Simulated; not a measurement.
Reactions of `O[Si]1(F)C=N1`.

Gas-phase electronic energies from the program, PBE0-D4/def2-TZVP geometries. CBS: MP2 limit from def2 TZ/QZ plus the TZ coupled-cluster correction, frozen cores. This one scheme is used for every species, atoms too. DFT in def2-TZVPP. B3LYP here is the variant with VWN-RPA as its local correlation; programs differ in this. Open shells (•) are unrestricted, without spin–orbit coupling. Spin–orbit coupling would lower the free atoms: a little for C, F, O, Si. One conformer a species, not always the lowest.

| reaction | CCSD(T)/CBS(def2) (kJ/mol) |
| --- | --- |
| `O[Si]1(F)C=N1` → C• + F• + 2 H• + N• + O• + Si• | 2931 |
| `O[Si]1(F)C=N1` + HCl → `O[Si]1(Cl)C=N1` + H–F | 39 |
| `O[Si]1(F)C=N1` + NH₃ → `N[Si]1(F)C=N1` + H₂O | ? |
| `O[Si]1(F)C=N1` → `O=C1N[SiH]1F` | 66 |
| `O[Si]1(F)C=N1` + H₂ → `O[SiH]1C=N1` + H–F | 108 |
| `O[Si]1(F)C=N1` + H₂ → `F[SiH]1C=N1` + H₂O | ? |
| `O[Si]1(F)C=N1` + ethane → `CC[Si]1(F)C=N1` + H₂O | 91 |

Task: Fill in the missing values. (An estimate is asked.)

Result: Computed: `O[Si]1(F)C=N1` + NH₃ → `N[Si]1(F)C=N1` + H₂O: +30.6 kJ/mol; `O[Si]1(F)C=N1` + H₂ → `F[SiH]1C=N1` + H₂O: +76.7 kJ/mol.

Largest T1 diagnostic: 0.016, for `O=C1N[SiH]1F`.

Wall times of runs on species here (2 to 12 atoms): PBE0-D4/def2-TZVPP single point (13 runs), 0.05 to 3.2 s each; PBE0-D4/def2-TZVP vibrational analysis (13 runs), 0.15 s to 2.7 min each. They ran on 2 to 4 threads of various AMD EPYC, Arm Neoverse and Intel Xeon processors (where recorded). Some hosts were shared, so the times are rough. The program was a development build.
